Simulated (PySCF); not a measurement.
Excited states between 380 and 750 nm. Vertical TDDFT excitations of isolated species (PySCF; the level stands beside each; core orbitals frozen in the response), one conformer each, no solvent. Atoms past krypton carry core potentials; spin–orbit coupling is left out.

1. `O=C[SiH2]c1ccncc1`
2. `C(Cl)(=C=O)/C=C/[SiH3]`
3. `CC(=S)C1C[SiH2]C1`
4. `C[N]=[W]([Cl])([Cl])([Cl])[Cl]`
5. `BP[SiH2]C1CCCC1`
6. `CC(C)=NC1CCC1`

Task: For which of them does the calculation put a singlet between 380 and 750 nm?

Result: 1, 2, 3 and 4.

1. (B3LYP/def2-SVPD on a GFN2-xTB geometry) 399 nm (f 0.004); 294 nm (f 0.009); 267 nm (f 0.002); 265 nm (f 0.005); 253 nm (f 0.000). S1 lies in the visible range (380 to 750 nm), at 399 nm, f = 0.0038; light of that wavelength is violet, and its complementary colour is yellow-green; a Tamm–Dancoff triplet lies at 503 nm, without intensity as long as spin–orbit coupling is left out.
2. (CAM-B3LYP/def2-SVPD on a GFN2-xTB geometry) 461 nm (f 0.000); 223 nm (f 0.601); 214 nm (f 0.000); 210 nm (f 0.001); 199 nm (f 0.022). S1 lies in the visible range (380 to 750 nm), at 461 nm, dark in the vertical dipole picture (f under 0.0005); light of that wavelength is blue, and its complementary colour is yellow; a Tamm–Dancoff triplet lies at 533 nm, without intensity as long as spin–orbit coupling is left out.
3. (PBE0/def2-SVPD on a GFN2-xTB geometry) 474 nm (f 0.000); 242 nm (f 0.000); 237 nm (f 0.076); 221 nm (f 0.033); 218 nm (f 0.098). S1 lies in the visible range (380 to 750 nm), at 474 nm, dark in the vertical dipole picture (f under 0.0005); light of that wavelength is blue, and its complementary colour is yellow; a Tamm–Dancoff triplet lies at 575 nm, without intensity as long as spin–orbit coupling is left out.
4. (CAM-B3LYP/def2-SVPD on a PBE0-D3(BJ)/def2-SVP geometry) 407 nm (f 0.003); 402 nm (f 0.004); 385 nm (f 0.000); 348 nm (f 0.000); 328 nm (f 0.060). 3 computed singlets (S1 to S3) lie in the visible range (380 to 750 nm), the largest f among them at 402 nm, f = 0.0036; light of that wavelength is violet, and its complementary colour is yellow-green; a Tamm–Dancoff triplet lies at 479 nm, without intensity as long as spin–orbit coupling is left out.
5. (CAM-B3LYP/def2-SVPD on a PBE0-D3(BJ)/def2-SVP geometry) 258 nm (f 0.089); 219 nm (f 0.055); 202 nm (f 0.015); 198 nm (f 0.013); 186 nm (f 0.009).
6. (CAM-B3LYP/def2-SVPD on a PBE0-D3(BJ)/def2-SVP geometry) 246 nm (f 0.001); 182 nm (f 0.032); 175 nm (f 0.272); 167 nm (f 0.048); 164 nm (f 0.075).

Wall-clock times: TDDFT B3LYP/def2-SVPD (16 atoms), 55 s; TDDFT PBE0/def2-SVPD (17 atoms), 68 s; TDDFT CAM-B3LYP/def2-SVPD (4 runs, 10 to 22 atoms), 25 s to 6.3 min each. They ran on one thread of various AMD EPYC and Arm Neoverse processors (where recorded). This isn't a like-for-like benchmark. Some hosts were shared, so the times are rough.
